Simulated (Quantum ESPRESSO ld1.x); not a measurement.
Input file for ld1.x (Quantum ESPRESSO 7.5):

```
 &input
    atom='Am',
    iswitch=1,
    rel=1,
    lsd=1,
    dft='SLA-VWN',
    config='[Rn] 5f7 7s2',
    verbosity='high',
    prefix='ld1',
    max_out_wfc=37,
    file_charge='ld1.rho',
 /
```

Command: `OMP_NUM_THREADS=1 ld1.x < ld1.in > ld1.out`

Standard output:

```
     Program LD1 v.7.5 starts

     --------------------------- All-electron run ----------------------------

     scalar relativistic calculation

     atomic number is 95.00
     dft =SLA-VWN   lsd =1 sic =0 latt =0  beta=0.20 tr2=1.0E-14
     Exchange-correlation= SLA-VWN
                           (   1   2   0   0   0   0   0)
     mesh =2145 r(mesh) =  99.29777 a.u. xmin = -8.00 dx = 0.00800
     1 Ry =  13.60569312 eV, c = 137.03599908

     n l     nl                  e(Ry)          e(Ha)          e(eV)
     1 0     1S 1( 1.00)   -9229.093693848   -4614.546846924-125568.2166019
     2 0     2S 1( 1.00)   -1747.000107789    -873.500053895 -23769.1473524
     2 1     2P 1( 3.00)   -1433.446723238    -716.723361619 -19503.0362245
     3 0     3S 1( 1.00)    -445.520798473    -222.760399237  -6061.6192639
     3 1     3P 1( 3.00)    -359.240573173    -179.620286586  -4887.7169959
     4 0     4S 1( 1.00)    -115.489673821     -57.744836911  -1571.3170609
     4 1     4P 1( 3.00)     -87.362104873     -43.681052436  -1188.6219895
     3 2     3D 1( 5.00)    -288.361503943    -144.180751971  -3923.3581311
     5 0     5S 1( 1.00)     -25.995623333     -12.997811667   -353.6884736
     5 1     5P 1( 3.00)     -17.153605909      -8.576802955   -233.3866980
     4 2     4D 1( 5.00)     -60.454195143     -30.227097571   -822.5212271
     6 0     6S 1( 1.00)      -3.837439814      -1.918719907    -52.2110285
     5 2     5D 1( 5.00)      -8.241441246      -4.120720623   -112.1305205
     4 3     4F 1( 7.00)     -32.382125693     -16.191062846   -440.5812648
     6 1     6P 1( 3.00)      -1.757841080      -0.878920540    -23.9166463
     5 3     5F 1( 7.00)      -0.276551067      -0.138275534     -3.7626690
     7 0     7S 1( 1.00)      -0.311176376      -0.155588188     -4.2337703
     1 0     1S 2( 1.00)   -9229.093798391   -4614.546899195-125568.2180242
     2 0     2S 2( 1.00)   -1746.997263403    -873.498631701 -23769.1086526
     2 1     2P 2( 3.00)   -1433.444084780    -716.722042390 -19503.0003265
     3 0     3S 2( 1.00)    -445.469734040    -222.734867020  -6060.9244969
     3 1     3P 2( 3.00)    -359.187552285    -179.593776142  -4886.9956100
     4 0     4S 2( 1.00)    -115.451474435     -57.725737218  -1570.7973318
     4 1     4P 2( 3.00)     -87.326776383     -43.663388192  -1188.1413209
     3 2     3D 2( 5.00)    -288.318644945    -144.159322472  -3922.7750048
     5 0     5S 2( 1.00)     -25.824295592     -12.912147796   -351.3574409
     5 1     5P 2( 3.00)     -16.937049530      -8.468524765   -230.4402983
     4 2     4D 2( 5.00)     -60.415425080     -30.207712540   -821.9937335
     6 0     6S 2( 1.00)      -3.582343264      -1.791171632    -48.7402631
     5 2     5D 2( 5.00)      -7.983520285      -3.991760143   -108.6213270
     4 3     4F 2( 7.00)     -32.327839089     -16.163919545   -439.8426580
     6 1     6P 2( 3.00)      -1.565143182      -0.782571591    -21.2948578
     5 3     5F 2( 0.00)      -0.030102548      -0.015051274     -0.4095660
     7 0     7S 2( 1.00)      -0.278133394      -0.139066697     -3.7841976

     final scf error:  6.8E-15 reached in  33 iterations

     Etot =  -60751.487268 Ry,  -30375.743634 Ha, -826566.092538 eV
     Total magnetization:    7.00 Bohr mag.

     Ekin =   72583.086135 Ry,   36291.543068 Ha,  987543.195875 eV
     Encl = -154882.999998 Ry,  -77441.499999 Ha,-2107290.567935 eV
     Eh   =   22520.478312 Ry,   11260.239156 Ha,  306406.716892 eV
     Exc  =    -972.051718 Ry,    -486.025859 Ha,  -13225.437369 eV

     normalization and overlap integrals

     s(1S/1S) =  1.000000  <r> =   0.0130  <r2> =    0.0002  r(max) =   0.0076
     s(1S/2S) = -0.058807
     s(1S/3S) = -0.025635
     s(1S/4S) = -0.013090
     s(1S/5S) = -0.006680
     s(1S/6S) = -0.002986
     s(1S/7S) = -0.000909
     s(2S/2S) =  1.000000  <r> =   0.0545  <r2> =    0.0035  r(max) =   0.0459
     s(2S/3S) = -0.017000
     s(2S/4S) = -0.008247
     s(2S/5S) = -0.004157
     s(2S/6S) = -0.001853
     s(2S/7S) = -0.000564
     s(2P/2P) =  1.000000  <r> =   0.0513  <r2> =    0.0032  r(max) =   0.0397
     s(2P/3P) = -0.012664
     s(2P/4P) = -0.005865
     s(2P/5P) = -0.002832
     s(2P/6P) = -0.001107
     s(3S/3S) =  1.000000  <r> =   0.1409  <r2> =    0.0227  r(max) =   0.1298
     s(3S/4S) = -0.006150
     s(3S/5S) = -0.002974
     s(3S/6S) = -0.001314
     s(3S/7S) = -0.000399
     s(3P/3P) =  1.000000  <r> =   0.1459  <r2> =    0.0247  r(max) =   0.1340
     s(3P/4P) = -0.005008
     s(3P/5P) = -0.002320
     s(3P/6P) = -0.000899
     s(4S/4S) =  1.000000  <r> =   0.3040  <r2> =    0.1043  r(max) =   0.2888
     s(4S/5S) = -0.002193
     s(4S/6S) = -0.000942
     s(4S/7S) = -0.000285
     s(4P/4P) =  1.000000  <r> =   0.3291  <r2> =    0.1229  r(max) =   0.3104
     s(4P/5P) = -0.001753
     s(4P/6P) = -0.000662
     s(3D/3D) =  1.000000  <r> =   0.1329  <r2> =    0.0206  r(max) =   0.1097
     s(3D/4D) = -0.003683
     s(3D/5D) = -0.001514
     s(5S/5S) =  1.000000  <r> =   0.6260  <r2> =    0.4380  r(max) =   0.5982
     s(5S/6S) = -0.000636
     s(5S/7S) = -0.000190
     s(5P/5P) =  1.000000  <r> =   0.7074  <r2> =    0.5616  r(max) =   0.6637
     s(5P/6P) = -0.000438
     s(4D/4D) =  1.000000  <r> =   0.3408  <r2> =    0.1335  r(max) =   0.3129
     s(4D/5D) = -0.001282
     s(6S/6S) =  1.000000  <r> =   1.3803  <r2> =    2.1300  r(max) =   1.2588
     s(6S/7S) = -0.000105
     s(5D/5D) =  1.000000  <r> =   0.8258  <r2> =    0.7744  r(max) =   0.7484
     s(4F/4F) =  1.000000  <r> =   0.3340  <r2> =    0.1302  r(max) =   0.2709
     s(4F/5F) = -0.000629
     s(6P/6P) =  1.000000  <r> =   1.7347  <r2> =    3.3980  r(max) =   1.5252
     s(5F/5F) =  1.000000  <r> =   1.3400  <r2> =    2.2847  r(max) =   0.9590
     s(7S/7S) =  1.000000  <r> =   3.9638  <r2> =   17.8356  r(max) =   3.3405
     s(1S/1S) =  1.000000  <r> =   0.0130  <r2> =    0.0002  r(max) =   0.0076
     s(1S/2S) = -0.058807
     s(1S/3S) = -0.025636
     s(1S/4S) = -0.013088
     s(1S/5S) = -0.006702
     s(1S/6S) = -0.002947
     s(1S/7S) = -0.000848
     s(2S/2S) =  1.000000  <r> =   0.0545  <r2> =    0.0035  r(max) =   0.0459
     s(2S/3S) = -0.017001
     s(2S/4S) = -0.008246
     s(2S/5S) = -0.004171
     s(2S/6S) = -0.001829
     s(2S/7S) = -0.000526
     s(2P/2P) =  1.000000  <r> =   0.0513  <r2> =    0.0032  r(max) =   0.0397
     s(2P/3P) = -0.012664
     s(2P/4P) = -0.005865
     s(2P/5P) = -0.002845
     s(2P/6P) = -0.001071
     s(3S/3S) =  1.000000  <r> =   0.1409  <r2> =    0.0227  r(max) =   0.1298
     s(3S/4S) = -0.006150
     s(3S/5S) = -0.002984
     s(3S/6S) = -0.001297
     s(3S/7S) = -0.000373
     s(3P/3P) =  1.000000  <r> =   0.1459  <r2> =    0.0247  r(max) =   0.1340
     s(3P/4P) = -0.005008
     s(3P/5P) = -0.002330
     s(3P/6P) = -0.000871
     s(4S/4S) =  1.000000  <r> =   0.3040  <r2> =    0.1043  r(max) =   0.2888
     s(4S/5S) = -0.002200
     s(4S/6S) = -0.000930
     s(4S/7S) = -0.000266
     s(4P/4P) =  1.000000  <r> =   0.3291  <r2> =    0.1229  r(max) =   0.3104
     s(4P/5P) = -0.001760
     s(4P/6P) = -0.000641
     s(3D/3D) =  1.000000  <r> =   0.1329  <r2> =    0.0206  r(max) =   0.1097
     s(3D/4D) = -0.003683
     s(3D/5D) = -0.001523
     s(5S/5S) =  1.000000  <r> =   0.6246  <r2> =    0.4360  r(max) =   0.5934
     s(5S/6S) = -0.000630
     s(5S/7S) = -0.000178
     s(5P/5P) =  1.000000  <r> =   0.7054  <r2> =    0.5585  r(max) =   0.6637
     s(5P/6P) = -0.000426
     s(4D/4D) =  1.000000  <r> =   0.3407  <r2> =    0.1335  r(max) =   0.3129
     s(4D/5D) = -0.001288
     s(6S/6S) =  1.000000  <r> =   1.3932  <r2> =    2.1730  r(max) =   1.2689
     s(6S/7S) = -0.000097
     s(5D/5D) =  1.000000  <r> =   0.8233  <r2> =    0.7703  r(max) =   0.7484
     s(4F/4F) =  1.000000  <r> =   0.3338  <r2> =    0.1300  r(max) =   0.2709
     s(4F/5F) = -0.000603
     s(6P/6P) =  1.000000  <r> =   1.7746  <r2> =    3.5667  r(max) =   1.5374
     s(5F/5F) =  1.000002  <r> =   1.5009  <r2> =    3.2162  r(max) =   0.9590
     s(7S/7S) =  1.000000  <r> =   4.1550  <r2> =   19.6194  r(max) =   3.5048

     ------------------------ End of All-electron run ------------------------
```

Run on one thread of a shared host, so times are rough (Intel(R) Xeon(R) Processor @ 2.60GHz): 1.1 s of CPU time, 1.2 s wall, 33 iterations on 2145 mesh points.
